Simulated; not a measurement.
Question: Species: Fr19+. Configuration: [Xe] 4f14. Method: Dirac Kohn-Sham, PBE, spin-unpolarised, spherical densities, point nucleus; computed with a radial shooting solver on a logarithmic mesh with Libxc functionals. Some entries of the table are withheld. Estimate them.

orbital  occ.  eigenvalue (hartree)  <r^2> (bohr^2)  r(max) (bohr)
1s1/2       2             -3734.954       0.0003052       0.008939
2s1/2       2             -695.1759        0.004538        0.05273
2p1/2       2             -669.5392        0.003163        0.03815
2p3/2       4             -562.5695        0.004336        0.04646
3s1/2       2             -182.7796         0.02933         0.1485
3p1/2       2             -171.1960         0.02650         0.1379
3p3/2       4             -146.8884         0.03271         0.1545
3d3/2       4             -128.2648             (1)            (2)
3d5/2       6             -123.1961             (3)            (4)
4s1/2       2             -55.37749          0.1375            (5)
4p1/2       2             -50.24994          0.1381         0.3281
4p3/2       4             -44.05291          0.1666         0.3608
4d3/2       4             -35.79642             (6)         0.3496
4d5/2       6             -34.63538             (7)         0.3592
4f5/2       6             -23.82647          0.1751         0.3097
4f7/2       8             -23.53607          0.1797         0.3139
5s1/2       2             -21.95484          0.5657         0.6875
5p1/2       2             -19.94846          0.6072         0.7075
5p3/2       4             -18.34481          0.7078         0.7685

Answer: 
(1) 3d3/2 <r^2> (bohr^2): 0.02472
(2) 3d3/2 r(max) (bohr): 0.1194
(3) 3d5/2 <r^2> (bohr^2): 0.02638
(4) 3d5/2 r(max) (bohr): 0.1238
(5) 4s1/2 r(max) (bohr): 0.3315
(6) 4d3/2 <r^2> (bohr^2): 0.1681
(7) 4d5/2 <r^2> (bohr^2): 0.1773

Cost: the run behind this took 0.14 s of wall time on one thread (processor not recorded).
